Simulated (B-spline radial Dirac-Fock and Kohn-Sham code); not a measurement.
# Atomic SCF run for Cf³⁺

ΔSCF core binding energies without Breit or QED terms, calculated with a radial atomic solver. Keys: rel is the Hamiltonian (dirac, or spin-free x2c and nr, where L3 and M5 stand for the whole 2p and 3d shells), method is hf or an exchange,correlation pair (spin-unpolarised, also for the hole states), nuc the nuclear model, radius_factor scales its radius, rmax is the box in bohr, h the logarithmic mesh step, order the B-spline order, points the quadrature points per cell, c_factor scales the speed of light, and damp, ndamp, maxit and tol steer the iteration. The run stops when the commutator error falls below 10·tol·max(1, Z/10), or the numerical noise floor, and the energy has settled to about 1e-8 Ha; the virial ratio is −V/T.

Input (task.json):

```json
{"items": [{"Z": 98, "q": 3, "cfg": [[1, 0, 2], [2, 0, 2], [2, 1, 6], [3, 0, 2], [3, 1, 6], [3, 2, 10], [4, 0, 2], [4, 1, 6], [4, 2, 10], [4, 3, 14], [5, 0, 2], [5, 1, 6], [5, 2, 10], [5, 3, 9], [6, 0, 2], [6, 1, 6]], "A": 251, "rrms": 5.8435, "do": "settings", "holes": ["K", "L3", "M5"],
  "settings": [{"rel": "dirac", "method": "hf", "nuc": "fermi", "radius_factor": 1.0, "rmax": 60.0, "h": 0.3, "order": 8, "points": 10, "c_factor": 1.0, "maxit": 60, "damp": 0.5, "ndamp": 3, "tol": 1e-08}]}]}
```

Command: `python xray2_run.py task.json out`

Ground-state iterations:

```
iter   energy (Ha)        error
   1   -33031.12796960  4.70e+00
   2   -33048.06074297  8.21e-01
   3   -33057.16336095  2.50e-01
   4   -33057.88294481  9.12e-02
   5   -33057.96360350  2.60e-02
   6   -33057.97380649  8.90e-03
   7   -33057.97507483  2.37e-03
   8   -33057.97522128  8.12e-04
   9   -33057.97523094  4.77e-05
  10   -33057.97523098  7.38e-06
  11   -33057.97523098  2.20e-07
```

The ground state converged in 11 iterations, with total energy -33057.97523 Ha, virial ratio 1.78840 and highest orbital energy -39.40 eV. ΔSCF binding energies: K (1s) 135893.4 eV, L3 (2p3/2) 20014.5 eV, M5 (3d5/2) 4293.5 eV.
